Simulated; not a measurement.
Reactions of C$_{2}$H$_{8}$GeO, SMILES `CO[CH2][GeH3]`.

Gas-phase electronic energies from the program, PBE0-D4/def2-TZVP geometries. CCSD(T)/CBS is the MP2 limit (def2-TZVPP, def2-QZVPP) plus CCSD(T) − MP2 in def2-TZVPP, frozen cores. This one scheme is used for every species, atoms too. For atomizations the MP2-based limit and the directly extrapolated one differ by several kJ/mol either way, and by 10 to 25 for some Ge, Se and Sn compounds, so smaller differences from it don't rank the levels. Functionals use def2-TZVPP. B3LYP here is the variant with VWN-RPA as its local correlation; programs differ in this. Open shells (•) are unrestricted, without spin–orbit coupling. Spin–orbit coupling would lower the free atoms: a little for C, O; clearly for Ge. For Ge outer-core shells are correlated without core-valence functions, so the limit isn't a true one: a few kJ/mol of doubt a bond, and 10 to 20 or more in all where bonds break to atoms. Scalar relativity is left out up to krypton. One conformer a species, not always the lowest.

```
                                                            reaction  CCSD(T)/CBS(def2) (kJ/mol)
                            `CO[CH2][GeH3]` → 2 C• + Ge• + 8 H• + O•                        4089
        `CO[CH2][GeH3]` + `C#[C][AlH2]` → `C#[C][AlH][GeH3]` + `COC`                           ?
                                  `CO[CH2][GeH3]` → `COC` + `[GeH2]`                           ?
                            `CO[CH2][GeH3]` → `[CH2]OC`• + `[GeH3]`•                         315
`CO[CH2][GeH3]` + `C[SiH](Cl)Cl` → `Cl[SiH](Cl)C[CH2][GeH3]` + CH₃OH                         -35
                 `CO[CH2][GeH3]` + `CBCO` → `CBCOC` + `O[CH2][GeH3]`                          -2
                   `CO[CH2][GeH3]` + `O=CO` → `O=C[O][GeH3]` + `COC`                         -57
                  `CO[CH2][GeH3]` → `C[O][GeH3]` + `[CH2]` (triplet)                         352
                               `CO[CH2][GeH3]` + H–F → `COCF` + GeH₄                           ?
                `CO[CH2][GeH3]` → `[CH2]` (triplet) + `O[CH2][GeH3]`                         398
```

(1) Fill in the missing values. (An estimate is asked.)

Largest T1 diagnostic: 0.016, for `[CH2]OC`•.

## Answers

(1) The program gave: `CO[CH2][GeH3]` + `C#[C][AlH2]` → `C#[C][AlH][GeH3]` + `COC`: -54.8 kJ/mol; `CO[CH2][GeH3]` → `COC` + `[GeH2]`: +146.2 kJ/mol; `CO[CH2][GeH3]` + H–F → `COCF` + GeH₄: +25.2 kJ/mol.

Wall-clock times of runs on species here (2 to 14 atoms): PBE0-D4/def2-TZVPP single point (20 runs), 0.15 to 4.5 s each on 2 to 4 threads, plus one NVIDIA H100 GPU for one of the runs; MP2/def2-QZVPP single point (13 runs), 6.5 to 32 s each on 2 to 4 threads, plus one NVIDIA H100 GPU for one of the runs; CCSD(T)/def2-TZVPP single point (20 runs), 0.25 s to 3.7 min each on 2 to 4 threads, plus one NVIDIA H100 GPU for one of the runs; PBE0-D4/def2-TZVP vibrational analysis (19 runs), 1.2 s to 3.4 min each on 2 to 4 threads, plus one NVIDIA H100 GPU for one of the runs. They ran on various AMD EPYC, Arm Neoverse and Intel Xeon processors (where recorded). Some hosts and some GPUs were shared with other jobs. The program was a development build.
